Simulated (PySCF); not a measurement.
H$_{3}$P, triplet, at a GFN2-xTB geometry (a higher spin typed on purpose: for a closed-shell molecule this is an excited state); CCSD/cc-pVDZ in PySCF.

A correct input:

Here is a job for PySCF.
```python
from pyscf import gto, scf, cc

mol = gto.Mole()
mol.atom = '''
    P    -0.078617    0.008835    0.017943
    H     0.124095    1.502395    0.007320
    H     1.266459   -0.142329   -0.289047
    H    -0.211291   -1.492595    0.012581
'''
mol.basis = 'cc-pvdz'
mol.charge = 0
mol.spin = 2
mol.verbose = 4
mol.build()

mf = scf.UHF(mol)
mf.kernel()

mycc = cc.CCSD(mf)
mycc.kernel()
print('E(CCSD) = %.10f' % mycc.e_tot)
mf.analyze()
```

It converges to -342.51152 Eh.

Edit:
```diff
 mol.spin = 2
+mol.max_memory = 4
 mol.build()
```

### Question
What happens when this is run?

### Answer
max_memory was typed in GB, but PySCF reads MB. The program accepts it and gives the same energy as the correct input, -342.51152 Eh, so here the slip does no harm.

Edit:
```diff
 mf = scf.UHF(mol)
+mf.max_cycles = 200
+mf.conv_tol = 1e-2
 mf.kernel()
```

### Question
What happens when this is run?

### Answer
mf.max_cycles is no attribute (max_cycle is), and conv_tol is loose. The run ends without an error and gives nearly the same energy, 36.7 µEh from the correct input's -342.51152 Eh.

Edit:
```diff
-mf = scf.UHF(mol)
+mf = scf.RHF(mol)
 mf.kernel()
```

### Question
Predict the outcome of the edited job.

### Answer
A restricted method was typed for an open shell. The run ends without an error, but with the result of another method (restricted open-shell): -342.51137 Eh against -342.51152 Eh for the correct input (0.095 kcal/mol). Signs: <S^2> 2.00 in place of 2.03.

Edit:
```diff
 mf = scf.UHF(mol)
-mf.kernel()
```

### Question
Predict the outcome of the edited job.

### Answer
The SCF wasn't run ahead of the correlated step. The program accepts it and gives the same energy as the correct input, -342.51152 Eh, so here the slip does no harm.
